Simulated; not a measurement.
Total energies of C12H16O32Ti6 (started as a model of: Ti6O4(OH)4(O2CH)12) from the program at PBE0-D4/def2-SVP, gas phase (1 Eh = 27.2114 eV = 2625.5 kJ/mol). The reference geometry is relaxed at PBE-D4/def2-SVP.

Cartesian coordinates in Å:
```
Ti 1.429 0.853 1.656
Ti -1.429 -0.853 -1.656
Ti -0.673 -1.709 1.462
Ti 0.674 1.709 -1.462
Ti 1.736 -1.365 -0.796
Ti -1.736 1.365 0.796
O 1.404 -1.251 1.308
O -0.414 0.215 1.652
O 1.621 0.505 -0.254
O 0.206 2.212 0.557
O -0.154 -1.658 -0.418
O -2.163 -0.675 0.339
O 0.553 -0.287 -2.205
O -1.052 0.937 -0.980
O 1.526 -0.042 3.566
O 0.081 -1.802 3.434
C 0.883 -1.028 4.034
O 2.648 2.535 1.270
O 2.130 3.122 -0.873
C 2.780 3.215 0.210
O 3.446 0.231 1.767
O 3.656 -1.294 0.084
C 4.089 -0.572 1.029
O 0.727 2.261 3.067
O -1.448 2.613 2.475
C -0.429 2.758 3.212
O -2.567 -2.598 -1.307
O -2.047 -3.188 0.835
C -2.608 -3.350 -0.289
O -1.607 0.107 -3.529
O -0.163 1.868 -3.396
C -1.055 1.164 -3.955
O -0.759 -2.341 -2.998
O 1.416 -2.692 -2.407
C 0.362 -2.926 -3.069
O -3.414 -0.150 -1.836
O -3.625 1.373 -0.151
C -4.023 0.740 -1.173
O 0.326 -3.570 1.482
O 1.980 -3.335 -0.070
C 1.291 -3.981 0.773
O -2.292 -1.422 2.788
O -3.022 0.691 2.332
C -3.017 -0.401 2.974
O 2.359 1.461 -2.711
O 3.090 -0.651 -2.253
C 3.158 0.483 -2.811
O -0.391 3.530 -1.558
O -2.049 3.294 -0.009
C -1.432 3.896 -0.936
H 2.000 -1.783 1.864
H 0.294 3.152 0.794
H -3.082 -0.961 0.483
H 0.788 -0.408 -3.141
H 1.060 -1.254 5.117
H 3.563 4.016 0.241
H 5.183 -0.670 1.254
H -0.562 3.429 4.100
H -3.238 -4.272 -0.390
H -1.387 1.512 -4.967
H 0.436 -3.746 -3.829
H -5.058 0.988 -1.526
H 1.586 -5.051 0.924
H -3.764 -0.479 3.806
H 4.030 0.637 -3.498
H -1.851 4.892 -1.233
```

```json
{"state": "charge 0 singlet", "geometry": "reference", "energy (Eh)": "-7965.62491"}
{"state": "charge 1 doublet", "geometry": "reference", "energy (Eh)": "-7965.28817"}
{"state": "charge -1 doublet", "geometry": "reference", "energy (Eh)": "-7965.70937"}
{"state": "free Ti atom (triplet)", "geometry": "–", "energy (Eh)": "-849.03272"}
{"state": "free O atom (triplet)", "geometry": "–", "energy (Eh)": "-74.92490"}
{"state": "free C atom (triplet)", "geometry": "–", "energy (Eh)": "-37.76066"}
{"state": "free H atom (doublet)", "geometry": "–", "energy (Eh)": "-0.50029"}
```

Single mean-field runs in def2-SVP are fitted with def2-universal-jkfit.

Problem. Work out the vertical ionisation energy to the doublet.

Solution. E(charge 1 doublet) − E(charge 0 singlet) = -7965.28817 − (-7965.62491) = 0.33674 Eh = 9.16 eV. For comparison, −ε of the highest occupied level is 8.06 eV at this level, 1.10 eV less.

Problem. Work out the vertical electron affinity, to the doublet.

Solution. E(charge 0 singlet) − E(charge -1 doublet) = -7965.62491 − (-7965.70937) = 0.08446 Eh = 2.30 eV. The basis lacks diffuse functions, which makes affinities too small.

Problem. Give the fundamental gap IE − EA, the Mulliken electronegativity (IE + EA)/2 and the hardness (IE − EA)/2.

Solution. From the values in Eh: IE − EA = 0.33674 − 0.08446 = 0.25228 Eh = 6.86 eV; (IE + EA)/2 = 5.73 eV; (IE − EA)/2 = 3.43 eV. The HOMO–LUMO gap of the same run is 4.87 eV, 1.99 eV smaller than the fundamental gap.

Problem. What is the binding energy per atom against free atoms?

Solution. Atoms: 6 × (-849.03272) + 32 × (-74.92490) + 12 × (-37.76066) + 16 × (-0.50029) = -7952.92568 Eh. Binding: -7952.92568 − (-7965.62491) = 12.69923 Eh = 345.56 eV, or 5.24 eV for each of 66 atoms (no zero-point energy, no counterpoise term).

Time and hardware: 3 timed runs behind this (PBE0-D4/def2-SVP single point; inputs of 66 atoms) took 9.5 to 36 s of wall time each, on one NVIDIA H100 GPU, with 11 threads of AMD EPYC 7R13. Launch command: `dft run in.yaml --threads 11 --pin off --events-out ev --progress --plain --max-ram 174080MiB --backend cuda --devices 0, --max-vram 75GiB`. The hosts were shared, and the program was a development build.
